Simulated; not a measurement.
Saddle point of C₂H₇AlO, closed shell (C₂H₇AlO ([CH3][CH2][AlH][OH]) → AlHO ([O][AlH]) + C₂H₆ (CC); bonds formed: C2–H5; bonds broken: Al1–C2, O4–H5), PBE0-D4/def2-TZVP structure:

```xyz
11
angstrom
Al -0.1029 -0.5752 1.6553
C -0.0976 0.6955 -0.0966
C 0.0331 -0.2596 -1.2793
O 1.3654 0.0044 2.0707
H 0.8298 0.5739 0.8464
H -1.3853 -1.4782 1.7635
H -1.1541 0.8987 0.1495
H 0.2961 1.6867 -0.3388
H 1.0849 -0.4261 -1.5197
H -0.4616 0.1224 -2.1755
H -0.4077 -1.2428 -1.0756
```

Energies are electronic, without zero-point energy. Barriers and step energies count from the start structure reached by relaxing down the imaginary mode; all methods use the PBE0-D4 structures, on which another method's saddle can fall below an end. Program: an electronic-structure code. Basis: def2-TZVPP, with def2-QZVPP for the basis limit. Cores are frozen in the correlated methods. B3LYP uses VWN-RPA correlation. Extrapolation: Hartree–Fock as exp(−7.88 √X), correlation as X^−2.97.

| method | barrier (kJ/mol) | step energy (kJ/mol) |
| --- | --- | --- |
| SPW92 | 221.0 | 194.1 |
| PBE-D4 | ? | 180.2 |
| BLYP-D4 | 244.8 | 170.3 |
| r2SCAN-D4 | 252.4 | 198.8 |
| B97M-V | 270.9 | 202.4 |
| PBE0-D4 | 264.3 | 209.2 |
| B3LYP-D4 | 268.0 | 196.0 |
| r2SCAN0-D4 | 274.1 | 219.1 |
| BHLYP-D4 | 300.6 | 225.2 |
| CAM-B3LYP-D4 | 277.2 | 209.9 |
| wB97X-V | 278.3 | 213.4 |
| wB97M-V | 274.8 | 207.9 |
| B2PLYP | ? | 194.8 |
| PBE-QIDH | 275.6 | 215.6 |
| RPA on PBE | ? | 191.0 |
| HF | 352.7 | 253.8 |
| MP2 | 263.2 | 195.2 |
| CCSD | 291.2 | 215.6 |
| CCSD(T) | 275.6 | 202.9 |

Task: Fill in the withheld barriers. (Judge from chemistry; the value comes from the calculation.)

Result: Computed: RPA on PBE 269.1; B2PLYP 267.8; PBE-D4 235.0 kJ/mol. Each is the energy of the saddle less that of the start structure, by the same method.

For comparison, the barrier by CCSD(T) at an estimated basis limit (MP2 extrapolated from triple and quadruple zeta, plus CCSD(T) − MP2 in triple zeta) is 274.0 kJ/mol.

T1 diagnostic: at most 0.023.

Labels in which every atom is bracketed show which atoms are joined, not bond orders.

For scale, one of the runs: CCSD(T)/def2-TZVPP, 233 basis functions, launched by `dft run in.yaml --threads 4 --pin off --events-out ev --progress --plain --max-ram 9574MiB`. Time: 98 s of wall clock on 4 CPU threads of an AMD EPYC; the host was shared. Peak host memory: 4.1 GiB.
